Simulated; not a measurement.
Species: the actinium ion Ac4+. Configuration: [Hg] 6p5 (the NIST ground configuration). All-electron calculation, scalar-relativistic Kohn-Sham, r2SCAN, spin-polarised, spherical densities, finite nucleus; open shells are filled with parallel spins first (spin-orbit coupling, left out, can overturn this in heavy ions); meta-GGA in the generalised Kohn-Sham scheme; Fermi nuclear charge, rms radius 5.6697 fm. Program: a radial shooting solver on a logarithmic mesh with Libxc functionals.

Local quantities along the radius. ELF = 1/(1 + alpha^2) is the electron localisation function; alpha = (tau - tau_W)/tau_unif compares the Pauli kinetic energy density with that of the uniform gas (summed over spins); -r V(r) is the screened charge that the Kohn-Sham potential of spin up presents (atomic units); r v_xc is r times the local exchange-correlation potential of spin up (hartree bohr, multiplicative part alone); s = |grad rho|/(2 (3 pi^2)^(1/3) rho^(4/3)) is the reduced gradient. tau is taken from the large components.

| r (bohr) | ELF | alpha | -r V(r) | r v_xc | s |
|---|---|---|---|---|---|
| 0.001365 | 0.999 | 0.02473 | 88.23 | -0.2070 | 0.8060 |
| 0.001835 | 0.999 | 0.02942 | 87.94 | -0.2467 | 0.7246 |
| 0.002448 | 0.999 | 0.03664 | 87.56 | -0.2938 | 0.6721 |
| 0.003291 | 0.998 | 0.04901 | 87.05 | -0.3508 | 0.6428 |
| 0.004424 | 0.995 | 0.07134 | 86.38 | -0.4159 | 0.6371 |
| 0.005948 | 0.987 | 0.1153 | 85.51 | -0.4882 | 0.6547 |
| 0.007934 | 0.959 | 0.2072 | 84.42 | -0.5658 | 0.6919 |
| 0.01067 | 0.847 | 0.4250 | 82.98 | -0.6367 | 0.7349 |
| 0.01434 | 0.559 | 0.8885 | 81.04 | -0.5833 | 0.7207 |
| 0.01913 | 0.344 | 1.382 | 78.78 | -0.6162 | 0.5520 |
| 0.02572 | 0.424 | 1.165 | 75.95 | -0.7316 | 0.3246 |
| 0.03457 | 0.672 | 0.6982 | 72.57 | -0.9682 | 0.2930 |
| 0.04611 | 0.735 | 0.5997 | 68.50 | -1.078 | 0.3979 |
| 0.062 | 0.510 | 0.9807 | 63.51 | -1.044 | 0.4748 |
| 0.08336 | 0.359 | 1.335 | 57.75 | -1.006 | 0.2888 |
| 0.1121 | 0.631 | 0.7653 | 51.69 | -1.433 | 0.2244 |
| 0.1495 | 0.668 | 0.7044 | 45.03 | -1.490 | 0.4071 |
| 0.201 | 0.312 | 1.486 | 37.70 | -1.237 | 0.3887 |
| 0.2702 | 0.551 | 0.9018 | 30.82 | -1.654 | 0.1538 |
| 0.3604 | 0.710 | 0.6389 | 24.34 | -1.815 | 0.3635 |
| 0.4845 | 0.397 | 1.231 | 18.45 | -1.409 | 0.5592 |
| 0.6514 | 0.452 | 1.102 | 14.04 | -1.471 | 0.3336 |
| 0.8688 | 0.655 | 0.7262 | 10.61 | -1.517 | 0.4799 |
| 1.168 | 0.394 | 1.240 | 7.891 | -1.247 | 0.6560 |
| 1.57 | 0.511 | 0.9783 | 6.379 | -1.281 | 0.6000 |
| 2.111 | 0.740 | 0.5931 | 5.470 | -1.182 | 1.012 |
| 2.816 | 0.502 | 0.9969 | 4.787 | -0.7481 | 2.331 |
| 3.786 | 0.048 | 4.453 | 4.025 | -0.02291 | 7.329 |
| 5.09 | 0.000 | 50.38 | 4.064 | -0.06450 | 34.81 |

On this mesh the ELF has minima near r = 0.019, 0.083, 0.20, 0.56, 1.4 bohr, which separate the shells, and maxima near 0.040 (0.74), 0.13 (0.71), 0.36 (0.71), 0.87 (0.65), 2.1 (0.74).

Timing: the calculation behind this took 0.24 s of wall time on one thread (processor not recorded).
